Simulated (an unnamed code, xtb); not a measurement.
One start, two levels: Si(Me)4 (intended: SMILES C[Si](C)(C)C), positions of Si2 and C5 exchanged.

```xyz
17

C      0.7357    -1.4284    -1.0308
Si     0.5214     1.6683    -0.7709
C     -1.9017    -0.1309     0.0082
C      0.6458    -0.1084     1.7931
C      0.0030     0.0011     0.0007
H      0.4605    -2.3954    -0.6201
H      1.8204    -1.3820    -1.0582
H      0.3826    -1.3971    -2.0574
H     -2.3517     0.6754     0.5802
H     -2.2309    -1.0672     0.4492
H     -2.3072    -0.0836    -0.9980
H      0.3524    -1.0432     2.2613
H      1.7298    -0.0502     1.8336
H      0.2538     0.6992     2.4044
H      1.6016     1.7777    -0.7922
H      0.1647     1.7580    -1.7929
H      0.1196     2.5069    -0.2100
```
Charge 0, spin multiplicity 1.

With GFN2-xTB (xtb) the first stationary point (minimum) lies 386.4 kcal/mol below the start; it rearranges (lost C1–Si2, Si2–C3, Si2–C4, C5–H15 …; formed C1–C5, Si2–H15, Si2–H16, Si2–H17 …), SMILES CC(C)(C)[SiH3]; point group C3v.

**Question.** What does B3LYP (VWN5)/def2-TZVP, restricted in the unnamed code give from the same start?

**Answer.** The same connectivity: the first stationary point (minimum) lies 261.7 kcal/mol below the start; it rearranges (lost C1–Si2, Si2–C3, Si2–C4, C5–H15 …; formed C1–C5, Si2–H15, Si2–H16, Si2–H17 …), SMILES CC(C)(C)[SiH3]; point group C3v.
Bond lengths (Å): C1–C5 1.539, C1–H6 1.096, C1–H7 1.093, C1–H8 1.093, Si2–C5 1.904, Si2–H15 1.486, Si2–H16 1.486, Si2–H17 1.486, C3–C5 1.539, C3–H9 1.093, C3–H10 1.096, C3–H11 1.093, C4–C5 1.539, C4–H12 1.096 (the first ones only); angles (°): C5–C1–H6 110.2, C5–C1–H7 111.8, C5–C1–H8 111.8, H6–C1–H7 107.4, H6–C1–H8 107.4, H7–C1–H8 107.8, C5–Si2–H15 110.5, C5–Si2–H16 110.5, C5–Si2–H17 110.5, H15–Si2–H16 108.4, H15–Si2–H17 108.4, H16–Si2–H17 108.4, C5–C3–H9 111.8, C5–C3–H10 110.2 (the first ones only). B3LYP (VWN5): Another start of this set ends 34.4 kcal/mol lower at this level (the intended structure, SMILES C[Si](C)(C)C; Td). Bonds are judged by distance (1.2 times the sum of covalent radii, 1.32 for bridging hydrogen, 1.5 where pieces are held stiffly; atoms across a flat four-ring of two O, N, S or halogen bridges, and doubly bridged s-block atoms, are not joined).
